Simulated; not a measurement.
Reactions of CH4F2SSn, SMILES `[CH3][Sn]([F])([F])[SH]`.

Program: an electronic-structure code. Geometries: PBE0-D4/def2-TZVP. ΔE: electronic, gas phase. CCSD(T)/CBS adds triple-zeta CCSD(T) − MP2 to the extrapolated MP2 energy (def2 sets, frozen cores). This one scheme is used for every species, atoms too. DFT in def2-TZVPP. B3LYP here is the variant with VWN-RPA as its local correlation; programs differ in this. No spin–orbit coupling; open shells (•) take unrestricted orbitals. Spin–orbit coupling would lower the free atoms: a little for F. Elements past krypton have def2 core potentials. For Br, Ge, In, Sn outer-core shells are correlated without core-valence functions, so the limit isn't a true one: a few kJ/mol of doubt a bond, and 10 to 20 or more in all where bonds break to atoms. Scalar relativity is left out up to krypton. Each species was taken in one conformer, which may not be the lowest.

```json
{"reaction": "`[CH3][Sn]([F])([F])[SH]` + H–F → `[CH3][Sn]([F])([F])[F]` + H₂S", "CCSD(T)/CBS(def2) (kJ/mol)": "?"}
{"reaction": "`[CH3][Sn]([F])([F])[SH]` + `[SH][Ge][Br]` → `[F][Sn]([F])([SH])[SH]` + `[CH3][Ge][Br]`", "CCSD(T)/CBS(def2) (kJ/mol)": "?"}
{"reaction": "`[CH3][Sn]([F])([F])[SH]` + `CO[SiH2]Cl` → `[CH3][Sn]([F])([F])[Cl]` + `CO[SiH2]S`", "CCSD(T)/CBS(def2) (kJ/mol)": "25"}
{"reaction": "`[CH3][Sn]([F])([F])[SH]` + `C[O][In]([F])[SH]` → `[CH3][Sn]([F])([F])[F]` + `C[O][In]([SH])[SH]`", "CCSD(T)/CBS(def2) (kJ/mol)": "-26"}
{"reaction": "`[CH3][Sn]([F])([F])[SH]` + `N#[C][AlH2]` → `[CH3][Sn]([F])([F])[C]#N` + `[AlH2][SH]`", "CCSD(T)/CBS(def2) (kJ/mol)": "5"}
{"reaction": "`[CH3][Sn]([F])([F])[SH]` → fluoromethane + `[F][Sn][SH]`", "CCSD(T)/CBS(def2) (kJ/mol)": "124"}
{"reaction": "`[CH3][Sn]([F])([F])[SH]` + `N[SiH2][SiH](F)[SiH3]` → `[CH3][Sn]([F])([F])[SiH3]` + `N[SiH2][SiH](F)S`", "CCSD(T)/CBS(def2) (kJ/mol)": "-42"}
{"reaction": "`[CH3][Sn]([F])([F])[SH]` → F• + `[CH3][Sn]([F])[SH]`•", "CCSD(T)/CBS(def2) (kJ/mol)": "507"}
{"reaction": "`[CH3][Sn]([F])([F])[SH]` + `C#N` → `[CH3][Sn]([F])([F])[C]#N` + H₂S", "CCSD(T)/CBS(def2) (kJ/mol)": "?"}
{"reaction": "`[CH3][Sn]([F])([F])[SH]` + `CO[SiH2][SiH](O)F` → `C[O][Sn]([CH3])([F])[SH]` + `O[SiH](F)[SiH2]F`", "CCSD(T)/CBS(def2) (kJ/mol)": "-7"}
```

Task: Fill in the missing values. (Best estimate.)

Result: Computed: `[CH3][Sn]([F])([F])[SH]` + H–F → `[CH3][Sn]([F])([F])[F]` + H₂S: +12.4 kJ/mol; `[CH3][Sn]([F])([F])[SH]` + `[SH][Ge][Br]` → `[F][Sn]([F])([SH])[SH]` + `[CH3][Ge][Br]`: +54.7 kJ/mol; `[CH3][Sn]([F])([F])[SH]` + `C#N` → `[CH3][Sn]([F])([F])[C]#N` + H₂S: +54.1 kJ/mol.

Largest T1 diagnostic: 0.016, for `[F][Sn][SH]`.

Wall-clock times of runs on species here (2 to 13 atoms): PBE0-D4/def2-TZVPP single point (25 runs), 0.15 to 11 s each on 2 to 4 threads, plus one NVIDIA H100 GPU for 2 of the runs; CCSD(T)/def2-TZVPP single point (25 runs), 0.25 s to 8.6 min each on 2 to 4 threads, plus one NVIDIA H100 GPU for 7 of the runs; PBE0-D4/def2-TZVP relaxation (25 runs), 0.6 s to 3.5 min each on 2 to 4 threads, plus one NVIDIA H100 GPU for 6 of the runs; PBE0-D4/def2-TZVP vibrational analysis (19 runs), 1.2 s to 3.9 min each on 2 to 4 threads, plus one NVIDIA H100 GPU for 2 of the runs. They ran on various AMD EPYC, Arm Neoverse and Intel Xeon processors (where recorded). Some hosts and some GPUs were shared with other jobs. The program was a development build.
